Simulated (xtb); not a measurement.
C$_{2}$H$_{9}$BS, charge -1, doublet, at the geometry of the source list (a state made from the parent by changing its charge; the spin is typed, not shown lowest). Base run: xtb with GFN0-xTB.

Here is a job for xtb.
```
$ xtb mol.xyz --gfn 0 --chrg -1 --uhf 1 --json

# file mol.xyz
13

B      1.34730000     0.34640000     1.03610000
H      1.99600000    -0.59890000     1.33940000
H      1.67340000     0.85920000     0.01360000
H      1.16240000     1.10420000     1.92870000
C     -0.10590000    -1.39340000    -0.81770000
S     -0.43980000    -0.40620000     0.67400000
C     -1.26640000     1.00750000    -0.12020000
H      0.46300000    -0.79850000    -1.52590000
H     -1.04480000    -1.72520000    -1.24930000
H      0.48310000    -2.24900000    -0.50420000
H     -0.61780000     1.42270000    -0.88580000
H     -1.43840000     1.74880000     0.65330000
H     -2.21200000     0.68250000    -0.54200000
```

Each row names what was changed in the base input (with any setting that the change needs).

| change | ΔE vs base (mEh) |
|---|---|
| base | 0.000 |
| acc = 0.0001 | 0.000 |
| etemp = 3000 | -3.034 |
| etemp = 10 | 0.000 |
